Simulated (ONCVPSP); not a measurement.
## Pseudopotential generation for Pa (Z = 91): ONCV, LDA (Perdew-Zunger), fully relativistic.

ONCVPSP 4.0.1 was run on this input:

```
# ATOM AND REFERENCE CONFIGURATION
# atsym  z   nc   nv     iexc    psfile
  Pa 91.00   13    5        3      upf
#
#   n    l    f
    1    0    2.00
    2    0    2.00
    2    1    6.00
    3    0    2.00
    3    1    6.00
    3    2   10.00
    4    0    2.00
    4    1    6.00
    4    2   10.00
    4    3   14.00
    5    0    2.00
    5    1    6.00
    5    2   10.00
    5    3    2.00
    6    0    2.00
    6    1    6.00
    6    2    1.50
    7    0    1.50
#
# PSEUDOPOTENTIAL AND OPTIMIZATION
# lmax
    3
#
#   l,   rc,      ep,       ncon, nbas, qcut
    0    2.40    0.00    4    9    5.70
    1    3.20    0.00    3    8    4.70
    2    4.00    0.00    4    9    3.90
    3    1.50    0.00    4    9   13.60
#
# LOCAL POTENTIAL
# lloc, lpopt,  rc(5),   dvloc0
    4    5    1.45    2.00
#
# VANDERBILT-KLEINMAN-BYLANDER PROJECTORs
# l, nproj, debl
    0    2    1.10
    1    1    1.00
    2    2    2.60
    3    2    3.90
#
# MODEL CORE CHARGE
# icmod, fcfact, rcfact
    2    0.60    1.15
#
# LOG DERIVATIVE ANALYSIS
# epsh1, epsh2, depsh
   -3.00    5.00    0.02
#
# OUTPUT GRID
# rlmax, drl
    6.00    0.01
#
# TEST CONFIGURATIONS
# ncnf
    4
# nvcnf
#   n    l    f
    5
    5    3    2.00
    6    0    2.00
    6    1    6.00
    6    2    1.00
    7    0    2.00
#
    5
    5    3    2.00
    6    0    2.00
    6    1    6.00
    6    2    1.00
    7    0    1.00
#
    5
    5    3    2.00
    6    0    2.00
    6    1    6.00
    6    2    1.00
    7    0    0.00
#
    5
    5    3    3.00
    6    0    2.00
    6    1    6.00
    6    2    1.00
    7    0    0.00
#
```

Command:

```bash
oncvpspr.x < Pa.dat > Pa.out
```

Resulting log (shortened: citation, most of the input echo, consistency checks and plot data are left out):

```
ONCVPSP  (Optimized Norm-Conservinng Vanderbilt PSeudopotential)
relativistic version 4.0.1

#   n    l    f        energy (Ha)
    1    0    2.00    -4.1420076D+03
    2    0    2.00    -7.7035374D+02
    2    1    6.00    -6.0941944D+02    -7.4259308D+02
    3    0    2.00    -1.9366530D+02
    3    1    6.00    -1.5046798D+02    -1.8105864D+02
    3    2   10.00    -1.2417204D+02    -1.3041566D+02
    4    0    2.00    -4.8918202D+01
    4    1    6.00    -3.5326609D+01    -4.3266087D+01
    4    2   10.00    -2.4833577D+01    -2.6297542D+01
    4    3   14.00    -1.2588812D+01    -1.2966244D+01
    5    0    2.00    -1.0765928D+01
    5    1    6.00    -6.7301662D+00    -8.5901200D+00
    5    2   10.00    -3.2799697D+00    -3.5537091D+00
    5    3    2.00    -6.2537040D-02    -8.8030095D-02
    6    0    2.00    -1.6619690D+00
    6    1    6.00    -7.3758401D-01    -1.0396872D+00
    6    2    1.50    -7.7631212D-02    -9.4072806D-02
    7    0    1.50    -1.5342900D-01

Reference configufation results
  iterations    27
  all-electron total energy (Ha)   -2.72881979D+04

Begin loop to  construct optimized pseudo wave functions
and semi-local pseudopoentials for all angular momenta

Calculating optimized projector #   1

 for l=   0

    Fraction of norm inside rc  0.953970
    Optimizing pswf for qcut=   5.69 a_B^-1,  ecut=  16.20 Ha
    Residual kinetic energy error=  2.36D-07 Ha

    Energy error per electron        Cutoff
         Ha          eV             Ha
         0.01000     0.27211        8.00
         0.00100     0.02721       10.49
         0.00010     0.00272       12.53
         0.00001     0.00027       13.90

Calculating optimized projector #   2

 for l=   0

    Fraction of norm inside rc  0.075511
    Optimizing pswf for qcut=   5.69 a_B^-1,  ecut=  16.20 Ha
    Residual kinetic energy error=  3.13D-07 Ha

    Energy error per electron        Cutoff
         Ha          eV             Ha
         0.01000     0.27211        6.42
         0.00100     0.02721        9.66
         0.00010     0.00272       12.06
         0.00001     0.00027       13.81

Calculating optimized projector #   1

 for l=   1

    Fraction of norm inside rc  0.955635
    Optimizing pswf for qcut=   4.70 a_B^-1,  ecut=  11.05 Ha
    Residual kinetic energy error=  1.15D-08 Ha

    Energy error per electron        Cutoff
         Ha          eV             Ha
         0.01000     0.27211        3.23
         0.00100     0.02721        4.30
         0.00010     0.00272        5.13
         0.00001     0.00027        5.93

Calculating optimized projector #   1

 for l=   1

    Fraction of norm inside rc  0.984978
    Optimizing pswf for qcut=   4.70 a_B^-1,  ecut=  11.05 Ha
    Residual kinetic energy error=  2.12D-09 Ha

    Energy error per electron        Cutoff
         Ha          eV             Ha
         0.01000     0.27211        4.51
         0.00100     0.02721        5.93
         0.00010     0.00272        7.14
         0.00001     0.00027        8.28

   Wellstate for l =  2  n = 10 kap= -3
     eigenvalue =   2.5224
     asymptotic potential =   3.0224
     half-point radius =  6.6768

Calculating optimized projector #   1

 for l=   2

    Fraction of norm inside rc  0.700692
    Optimizing pswf for qcut=   3.90 a_B^-1,  ecut=   7.62 Ha
    Residual kinetic energy error=  2.88D-08 Ha

    Energy error per electron        Cutoff
         Ha          eV             Ha
         0.01000     0.27211        2.90
         0.00100     0.02721        4.11
         0.00010     0.00272        5.11
         0.00001     0.00027        6.04

Calculating optimized projector #   2

 for l=   2

    Fraction of norm inside rc  0.216663
    Optimizing pswf for qcut=   3.90 a_B^-1,  ecut=   7.62 Ha
    Residual kinetic energy error=  8.13D-05 Ha

    Energy error per electron        Cutoff
         Ha          eV             Ha
         0.01000     0.27211        4.71
         0.00100     0.02721        5.99
         0.00010     0.00272        7.55
         0.00001     0.00027       14.35

   Wellstate for l =  2  n = 10 kap=  2
     eigenvalue =   2.5059

Calculating optimized projector #   1

 for l=   2

    Fraction of norm inside rc  0.753536
    Optimizing pswf for qcut=   3.90 a_B^-1,  ecut=   7.62 Ha
    Residual kinetic energy error=  5.57D-08 Ha

    Energy error per electron        Cutoff
         Ha          eV             Ha
         0.01000     0.27211        3.14
         0.00100     0.02721        4.39
         0.00010     0.00272        5.32
         0.00001     0.00027        6.24

Calculating optimized projector #   2

 for l=   2

    Fraction of norm inside rc  0.223111
    Optimizing pswf for qcut=   3.90 a_B^-1,  ecut=   7.62 Ha
    Residual kinetic energy error=  1.04D-04 Ha

    Energy error per electron        Cutoff
         Ha          eV             Ha
         0.01000     0.27211        4.92
         0.00100     0.02721        6.21
         0.00010     0.00272        7.74
         0.00001     0.00027       16.34

   Wellstate for l =  3  n =  7 kap= -4
     eigenvalue =   3.8375
     asymptotic potential =   4.3375
     half-point radius =  2.8820

Calculating optimized projector #   1

 for l=   3

    Fraction of norm inside rc  0.527653
    Optimizing pswf for qcut=  13.61 a_B^-1,  ecut=  92.63 Ha
    Residual kinetic energy error=  1.18D-06 Ha

    Energy error per electron        Cutoff
         Ha          eV             Ha
         0.01000     0.27211       41.69
         0.00100     0.02721       52.95
         0.00010     0.00272       62.49
         0.00001     0.00027       70.86

Calculating optimized projector #   2

 for l=   3

    Fraction of norm inside rc  0.107627
    Optimizing pswf for qcut=  13.61 a_B^-1,  ecut=  92.63 Ha
    Residual kinetic energy error=  8.02D-09 Ha

    Energy error per electron        Cutoff
         Ha          eV             Ha
         0.01000     0.27211       45.04
         0.00100     0.02721       57.03
         0.00010     0.00272       67.11
         0.00001     0.00027       75.27

   Wellstate for l =  3  n =  7 kap=  3
     eigenvalue =   3.8120

Calculating optimized projector #   1

 for l=   3

    Fraction of norm inside rc  0.556194
    Optimizing pswf for qcut=  13.61 a_B^-1,  ecut=  92.63 Ha
    Residual kinetic energy error=  2.89D-07 Ha

    Energy error per electron        Cutoff
         Ha          eV             Ha
         0.01000     0.27211       43.45
         0.00100     0.02721       55.16
         0.00010     0.00272       64.96
         0.00001     0.00027       73.29

Calculating optimized projector #   2

 for l=   3

    Fraction of norm inside rc  0.109386
    Optimizing pswf for qcut=  13.61 a_B^-1,  ecut=  92.63 Ha
    Residual kinetic energy error=  1.22D-08 Ha

    Energy error per electron        Cutoff
         Ha          eV             Ha
         0.01000     0.27211       46.08
         0.00100     0.02721       58.19
         0.00010     0.00272       68.21
         0.00001     0.00027       76.36

Construct Vanderbilt / Kleinmman-Bylander projectors

B matrix Hermiticity error, ll=  0  kap= -1
   1   2    1.3963D-04

  Orthonormal projector coefficients  8.1821E+00  9.8362E-01

B matrix Hermiticity error, ll=  2  kap= -3
   1   2   -9.3705D-05

  Orthonormal projector coefficients  4.2475E+00  5.0533E-01

B matrix Hermiticity error, ll=  2  kap=  2
   1   2   -1.0398D-04

  Orthonormal projector coefficients  4.5890E+00  6.2597E-01

B matrix Hermiticity error, ll=  3  kap= -4
   1   2   -6.0766D-04

  Orthonormal projector coefficients -7.5538E+00 -1.8288E+00

B matrix Hermiticity error, ll=  3  kap=  3
   1   2   -6.3080D-04

  Orthonormal projector coefficients -7.8633E+00 -1.8096E+00

 Orthonormal scalar projector coefficients, l =  1
  3.7975E+00  1.6380E-02

 Orthonormal spin-orbit projector coefficients, l =  1
  3.5547E-01 -3.4998E-01

 Orthonormal scalar projector coefficients, l =  2
  4.3763E+00  5.5756E-01  3.8274E-03  1.4271E-05

 Orthonormal spin-orbit projector coefficients, l =  2
 -2.4732E-01  4.7885E-02  1.4934E-02 -3.3493E-04

 Orthonormal scalar projector coefficients, l =  3
 -7.6864E+00 -1.8205E+00 -1.1441E-04 -6.2708E-06

 Orthonormal spin-orbit projector coefficients, l =  3
  9.0278E-02 -1.1210E-02  4.1556E-03 -2.6526E-04

Model core correction analysis
  based on d2Exc/dn_idn_j

d2excae - all-electron derivatives

   -1.151793D-02   -1.250897D-02   -1.022061D-02   -4.652398D-03
   -2.942801D-03
   -1.250943D-02   -1.715663D-02   -1.369937D-02   -3.858539D-03
   -1.443467D-03
   -1.022112D-02   -1.369926D-02   -1.394068D-02   -6.653552D-03
   -2.848664D-03
   -4.652268D-03   -3.858193D-03   -6.653134D-03   -1.151365D-02
   -1.198725D-02
   -2.942457D-03   -1.443459D-03   -2.848510D-03   -1.198547D-02
   -1.637793D-02

d2excps - pseudofunction derivatives with no core correction

   -2.813760D-02   -2.762584D-02   -2.106910D-02   -7.185104D-03
   -4.848000D-03
   -2.762601D-02   -3.036009D-02   -2.344698D-02   -6.323065D-03
   -2.654335D-03
   -2.106936D-02   -2.344718D-02   -2.120552D-02   -9.461139D-03
   -4.295117D-03
   -7.184547D-03   -6.322741D-03   -9.460735D-03   -1.512651D-02
   -1.508480D-02
   -4.847321D-03   -2.654289D-03   -4.294711D-03   -1.508136D-02
   -2.016835D-02

rms 2nd derivative error    7.713571E-03

amplitude prefactor, scale prefactor
   17.9992    1.0931

d2excps - pseudofunction derivatives with core correction

   -1.504229D-02   -1.649370D-02   -1.434442D-02   -6.559370D-03
   -3.801780D-03
   -1.649474D-02   -1.993673D-02   -1.700696D-02   -5.617056D-03
   -1.751784D-03
   -1.434486D-02   -1.700631D-02   -1.713689D-02   -8.972604D-03
   -3.758531D-03
   -6.559034D-03   -5.616656D-03   -8.972252D-03   -1.504311D-02
   -1.503695D-02
   -3.801037D-03   -1.751721D-03   -3.758158D-03   -1.503350D-02
   -2.008100D-02

rms 2nd derivative error    2.759050E-03

Pseudoatom total energy  -44.135819

Diagnostic tests using Vanderbilt-Kleinman-Bylander pseudopotentials
  relativistic with J = L +/- 1/2 projectors

   l  kap   rcore       rmatch      e in        delta e    norm test   slope test

   0  -1   2.4140304   2.4873256  -1.6619690  -0.0000004   1.0001154   1.0001088
   0  -1   2.4140304   2.4873256  -0.1534290   0.0000016   1.0000237   1.0000170

   1  -2   3.2169611   3.3146350  -0.7375840   0.0000002   1.0000004   0.9999998
   1   1   3.2169611   3.3146350  -1.0396872  -0.0000001   1.0000016   0.9999949

   2  -3   4.0139420   4.1358140  -0.0776312  -0.0000002   1.0000147   1.0000192
   2   2   4.0139420   4.1358140  -0.0940728   0.0000001   1.0000221   1.0000207
   2  -3   4.0139420   4.1358140   2.5223688   0.0000278   1.0001061   1.0001060
   2   2   4.0139420   4.1358140   2.5054408   0.0000280   1.0001151   1.0001151

   3  -4   1.5048813   1.5505728  -0.0625370  -0.0000013   1.0001142   1.0001349
   3   3   1.5048813   1.5505728  -0.0880301   0.0000400   1.0001424   1.0000247
   3  -4   1.5048813   1.5505728   3.8374630   0.0001302   1.0004433   1.0004433
   3   3   1.5048813   1.5505728   3.8235990   0.0001518   1.0004323   1.0004323

Diagnostic tests using Vanderbilt-Kleinman-Bylander pseudopotentials
  relativistic with scalar and spin-orbit non-local projectors

   l  kap   rcore       rmatch      e in        delta e    norm test   slope test

   0  -1   2.4140304   2.4873256  -1.6619690  -0.0000004   1.0001154   1.0001088
   0  -1   2.4140304   2.4873256  -0.1534290   0.0000016   1.0000237   1.0000170

   1  -2   3.2169611   3.3146350  -0.7375840   0.0000002   1.0000004   0.9999998
   1   1   3.2169611   3.3146350  -1.0396872  -0.0000001   1.0000016   0.9999949

   2  -3   4.0139420   4.1358140  -0.0776312  -0.0005804   1.0014782   0.9953264
   2   2   4.0139420   4.1358140  -0.0940728  -0.0006613   1.0018611   0.9964769
   2  -3   4.0139420   4.1358140   2.5223688  -0.0009307   1.0007077   1.0007077
   2   2   4.0139420   4.1358140   2.5054408  -0.0010613   1.0006976   1.0006976

   3  -4   1.5048813   1.5505728  -0.0625370   0.0000074   1.0001184   1.0001700
   3   3   1.5048813   1.5505728  -0.0880301   0.0000490   1.0001454   1.0000554
   3  -4   1.5048813   1.5505728   3.8374630   0.0001303   1.0004434   1.0004434
   3   3   1.5048813   1.5505728   3.8235990   0.0001519   1.0004322   1.0004322

Ghost test for J = L + 1/2

 Testing for bound ghosts
   n   l    E NL Schr. Eq   E Basis Diag.   E Cutoff

   1   0       -1.661969       -1.661968     60.26
       0                       -0.770682     60.26  WARNING - GHOST(-)
   2   0       -0.153427       -0.136262     60.26

   2   1       -0.737584       -0.737572     21.81

   3   2       -0.077631       -0.077436     27.53

   4   3       -0.062538       -0.051901    217.72

 Testing for highly-localized positive-energy ghosts
       l    <radius>/rc     E Basis Diag.   E Cutoff

       1        0.557249       -0.112480     21.81  WARNING - GHOST(+)

Ghost test for J = L - 1/2

 Testing for bound ghosts
   n   l    E NL Schr. Eq   E Basis Diag.   E Cutoff

   1   0       -1.661969       -1.661968     60.26
       0                       -0.770682     60.26  WARNING - GHOST(-)
   2   0       -0.153427       -0.136262     60.26

   2   1       -1.039687       -1.039669     21.81

   3   2       -0.094073       -0.093968     27.53

   4   3       -0.087990       -0.079314    217.72

 Testing for highly-localized positive-energy ghosts
       l    <radius>/rc     E Basis Diag.   E Cutoff

       2        0.938128        5.336946     27.53  WARNING - GHOST(+)

Test configuration 0

   n   l kap    f        eae           eps        diff
   1   0  -1  2.0000-4142.00757200
   2   0  -1  2.0000 -770.35374287
   2   1  -2  4.0000 -609.41944275
   2   1   1  2.0000 -742.59307707
   3   0  -1  2.0000 -193.66530146
   3   1  -2  4.0000 -150.46798026
   3   1   1  2.0000 -181.05863684
   3   2  -3  6.0000 -124.17203909
   3   2   2  4.0000 -130.41565646
   4   0  -1  2.0000  -48.91820155
   4   1  -2  4.0000  -35.32660910
   4   1   1  2.0000  -43.26608747
   4   2  -3  6.0000  -24.83357715
   4   2   2  4.0000  -26.29754161
   4   3  -4  8.0000  -12.58881209
   4   3   3  6.0000  -12.96624388
   5   0  -1  2.0000  -10.76592835
   5   1  -2  4.0000   -6.73016619
   5   1   1  2.0000   -8.59012004
   5   2  -3  6.0000   -3.27996970
   5   2   2  4.0000   -3.55370913
   5   3  -4  1.1429   -0.06253704   -0.06253837   -1.33E-06
   5   3   3  0.8571   -0.08803009   -0.08799014    4.00E-05
   6   0  -1  2.0000   -1.66196904   -1.66196939   -3.53E-07
   6   1  -2  4.0000   -0.73758401   -0.73758384    1.66E-07
   6   1   1  2.0000   -1.03968725   -1.03968732   -7.76E-08
   6   2  -3  0.9000   -0.07763121   -0.07763139   -1.76E-07
   6   2   2  0.6000   -0.09407281   -0.09407273    7.48E-08
   7   0  -1  1.5000   -0.15342900   -0.15342741    1.58E-06

    Total energies and differences
      AE_ref= -2.72881979E+04  AE_tst= -2.72881979E+04  dif=  0.00E+00
      PS_ref= -4.41358190E+01  PS_tst= -4.41358190E+01  dif=  7.11E-15
      PSP excitation error= -7.11E-15

Test configuration 1

   n   l kap    f        eae           eps        diff
   1   0  -1  2.0000-4142.02173901
   2   0  -1  2.0000 -770.36883148
   2   1  -2  4.0000 -609.43454887
   2   1   1  2.0000 -742.60809089
   3   0  -1  2.0000 -193.68009853
   3   1  -2  4.0000 -150.48277002
   3   1   1  2.0000 -181.07344955
   3   2  -3  6.0000 -124.18692023
   3   2   2  4.0000 -130.43055430
   4   0  -1  2.0000  -48.93295310
   4   1  -2  4.0000  -35.34136924
   4   1   1  2.0000  -43.28084169
   4   2  -3  6.0000  -24.84835640
   4   2   2  4.0000  -26.31231977
   4   3  -4  8.0000  -12.60356320
   4   3   3  6.0000  -12.98099419
   5   0  -1  2.0000  -10.78077948
   5   1  -2  4.0000   -6.74511955
   5   1   1  2.0000   -8.60499627
   5   2  -3  6.0000   -3.29516032
   5   2   2  4.0000   -3.56884990
   5   3  -4  1.1429   -0.07692450   -0.07642384    5.01E-04
   5   3   3  0.8571   -0.10261117   -0.10201451    5.97E-04
   6   0  -1  2.0000   -1.67770904   -1.67724774    4.61E-04
   6   1  -2  4.0000   -0.75183527   -0.75175641    7.89E-05
   6   1   1  2.0000   -1.05489248   -1.05456008    3.32E-04
   6   2  -3  0.6000   -0.08583902   -0.08595315   -1.14E-04
   6   2   2  0.4000   -0.10300006   -0.10309877   -9.87E-05
   7   0  -1  2.0000   -0.15908263   -0.15906239    2.02E-05

    Total energies and differences
      AE_ref= -2.72881979E+04  AE_tst= -2.72882318E+04  dif= -3.39E-02
      PS_ref= -4.41358190E+01  PS_tst= -4.41697044E+01  dif= -3.39E-02
      PSP excitation error= -2.73E-05

Test configuration 2

   n   l kap    f        eae           eps        diff
   1   0  -1  2.0000-4142.24361664
   2   0  -1  2.0000 -770.58953921
   2   1  -2  4.0000 -609.65523813
   2   1   1  2.0000 -742.82894975
   3   0  -1  2.0000 -193.90033845
   3   1  -2  4.0000 -150.70300069
   3   1   1  2.0000 -181.29371754
   3   2  -3  6.0000 -124.40713826
   3   2   2  4.0000 -130.65078548
   4   0  -1  2.0000  -49.15325451
   4   1  -2  4.0000  -35.56167485
   4   1   1  2.0000  -43.50114295
   4   2  -3  6.0000  -25.06864384
   4   2   2  4.0000  -26.53260842
   4   3  -4  8.0000  -12.82380355
   4   3   3  6.0000  -13.20123374
   5   0  -1  2.0000  -11.00093657
   5   1  -2  4.0000   -6.96531769
   5   1   1  2.0000   -8.82516350
   5   2  -3  6.0000   -3.51544716
   5   2   2  4.0000   -3.78911380
   5   3  -4  1.1429   -0.29567479   -0.29534130    3.33E-04
   5   3   3  0.8571   -0.32177919   -0.32137350    4.06E-04
   6   0  -1  2.0000   -1.89868483   -1.89828448    4.00E-04
   6   1  -2  4.0000   -0.97187387   -0.97166452    2.09E-04
   6   1   1  2.0000   -1.27571365   -1.27533820    3.75E-04
   6   2  -3  0.6000   -0.28692877   -0.28700145   -7.27E-05
   6   2   2  0.4000   -0.30721492   -0.30724768   -3.28E-05
   7   0  -1  1.0000   -0.34510294   -0.34508185    2.11E-05

    Total energies and differences
      AE_ref= -2.72881979E+04  AE_tst= -2.72879815E+04  dif=  2.16E-01
      PS_ref= -4.41358190E+01  PS_tst= -4.39194825E+01  dif=  2.16E-01
      PSP excitation error= -2.04E-06

Test configuration 3

psatom_r: WARNING lschvkbb convergence error n,l,kap,iter=   4   3  -4

ea(ii),et,emin,emax -7.488900E-02 -8.237790E-02 -8.237790E-02 -8.237790E-02

psatom_r: WARNING lschvkbb convergence error n,l,kap,iter=   4   3  -4

ea(ii),et,emin,emax -7.488900E-02 -6.740010E-02 -6.740010E-02 -6.740010E-02

psatom_r: WARNING lschvkbb convergence error n,l,kap,iter=   2   1  -2

ea(ii),et,emin,emax -7.575808E-01 -8.333388E-01 -8.333388E-01 -8.333388E-01

psatom_r: WARNING lschvkbb convergence error n,l,kap,iter=   3   2  -3

ea(ii),et,emin,emax -9.513140E-02 -8.561826E-02 -8.561826E-02 -8.561826E-02

psatom_r: WARNING lschvkbb convergence error n,l,kap,iter=   2   0  -1

ea(ii),et,emin,emax -1.695753E-01 -1.865329E-01 -1.865329E-01 -1.865329E-01
run_config_r: WARNING for fully non-local PS atom,
 WARNING no output for configuration 4

Test configuration 4

   n   l kap    f        eae           eps        diff
   1   0  -1  2.0000-4142.08421812
   2   0  -1  2.0000 -770.42123012
   2   1  -2  4.0000 -609.48704324
   2   1   1  2.0000 -742.66255506
   3   0  -1  2.0000 -193.72299895
   3   1  -2  4.0000 -150.52554126
   3   1   1  2.0000 -181.11694179
   3   2  -3  6.0000 -124.23014079
   3   2   2  4.0000 -130.47410616
   4   0  -1  2.0000  -48.97698714
   4   1  -2  4.0000  -35.38571453
   4   1   1  2.0000  -43.32490884
   4   2  -3  6.0000  -24.89262107
   4   2   2  4.0000  -26.35654270
   4   3  -4  8.0000  -12.64687361
   4   3   3  6.0000  -13.02425913
   5   0  -1  2.0000  -10.82578113
   5   1  -2  4.0000   -6.79304125
   5   1   1  2.0000   -8.65073390
   5   2  -3  6.0000   -3.34897196
   5   2   2  4.0000   -3.62129907
   5   3  -4  1.7143   -0.17388053   -0.17738647   -3.51E-03
   5   3   3  1.2857   -0.19652556   -0.20031197   -3.79E-03
   6   0  -1  2.0000   -1.77021643   -1.77174727   -1.53E-03
   6   1  -2  4.0000   -0.87120258   -0.86994593    1.26E-03
   6   1   1  2.0000   -1.15982331   -1.15925794    5.65E-04
   6   2  -3  0.6000   -0.23272665   -0.23269116    3.55E-05
   6   2   2  0.4000   -0.24909386   -0.24927004   -1.76E-04
   7   0  -1  0.0000   -0.30692666   -0.30692666    0.00E+00

    Total energies and differences
      AE_ref= -2.72881979E+04  AE_tst= -2.72878976E+04  dif=  3.00E-01
      PS_ref= -4.41358190E+01  PS_tst= -4.38382807E+01  dif=  2.98E-01
      PSP excitation error=  2.69E-03
```

Note: ghosts flagged at negative energy: s at -21.0 eV, p3/2 at -3.1 eV; GHOST(+) flagged for d3/2 at 145.2 eV. A true bound ghost makes a file unfit for plane-wave use.

The run took about 11 s on one core of a shared server CPU.
